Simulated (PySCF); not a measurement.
Isomers of CH5NSi2. Isolated molecules, 0 K electronic values unless said otherwise. One relaxed conformer stands for each flexible species; it need not be the lowest. Strings in code marks are SMILES.

Computed with B3LYP-D3(BJ)/def2-TZVP in PySCF. B3LYP has the VWN-RPA correlation part, as in Gaussian. Excitations are Tamm–Dancoff values on a coarser integration grid. The basis has no diffuse functions, so Rydberg states are missing or too high.

```json
[
 {"species": "`C1=[SiH][SiH2]N1`", "T1 excitation (TDA) (eV)": "1.87", "S1–T1 gap (TDA) (eV)": "1.92", "LUMO (eV)": "-1.82", "HOMO (eV)": "(withheld)", "S1 oscillator strength": "(withheld)"},
 {"species": "`[SiH](=C=N)[SiH3]`", "T1 excitation (TDA) (eV)": "(withheld)", "S1–T1 gap (TDA) (eV)": "1.25", "LUMO (eV)": "-2.03", "HOMO (eV)": "-6.01", "S1 oscillator strength": "0.005"},
 {"species": "`C=[SiH]N=[SiH2]` (C–Si–N–Si torsion 32°)", "T1 excitation (TDA) (eV)": "1.72", "S1–T1 gap (TDA) (eV)": "(withheld)", "LUMO (eV)": "-2.60", "HOMO (eV)": "-5.49", "S1 oscillator strength": "0.119"},
 {"species": "`[H]/N=[SiH]\\C=[SiH2]` (N–Si–C–Si torsion 180°)", "T1 excitation (TDA) (eV)": "2.41", "S1–T1 gap (TDA) (eV)": "0.89", "LUMO (eV)": "-2.56", "HOMO (eV)": "-6.52", "S1 oscillator strength": "0.001"},
 {"species": "`C=N[SiH]=[SiH2]` (C–N–Si–Si torsion 168°)", "T1 excitation (TDA) (eV)": "1.53", "S1–T1 gap (TDA) (eV)": "1.99", "LUMO (eV)": "-2.43", "HOMO (eV)": "-5.73", "S1 oscillator strength": "0.020"},
 {"species": "`N[SiH]=C=[SiH2]`", "T1 excitation (TDA) (eV)": "2.64", "S1–T1 gap (TDA) (eV)": "0.32", "LUMO (eV)": "-1.46", "HOMO (eV)": "(withheld)", "S1 oscillator strength": "(withheld)"},
 {"species": "`N=C1[SiH2][SiH2]1`", "T1 excitation (TDA) (eV)": "2.03", "S1–T1 gap (TDA) (eV)": "0.70", "LUMO (eV)": "(withheld)", "HOMO (eV)": "(withheld)", "S1 oscillator strength": "(withheld)"},
 {"species": "`[H]/N=[SiH]/[SiH]=C` (C–Si–Si–N torsion 180°)", "T1 excitation (TDA) (eV)": "2.08", "S1–T1 gap (TDA) (eV)": "1.39", "LUMO (eV)": "-2.70", "HOMO (eV)": "-6.67", "S1 oscillator strength": "(withheld)"}
]
```

Problem. Complete the blanks.

Solution. 
- `C1=[SiH][SiH2]N1`, HOMO (eV): -5.50
- `C1=[SiH][SiH2]N1`, S1 oscillator strength: 0.147
- `[SiH](=C=N)[SiH3]`, T1 excitation (TDA) (eV): 2.12
- `C=[SiH]N=[SiH2]` (C–Si–N–Si torsion 32°), S1–T1 gap (TDA) (eV): 0.82
- `N[SiH]=C=[SiH2]`, HOMO (eV): -5.66
- `N[SiH]=C=[SiH2]`, S1 oscillator strength: 0.000
- `N=C1[SiH2][SiH2]1`, LUMO (eV): -2.14
- `N=C1[SiH2][SiH2]1`, HOMO (eV): -6.17
- `N=C1[SiH2][SiH2]1`, S1 oscillator strength: 0.001
- `[H]/N=[SiH]/[SiH]=C` (C–Si–Si–N torsion 180°), S1 oscillator strength: 0.001
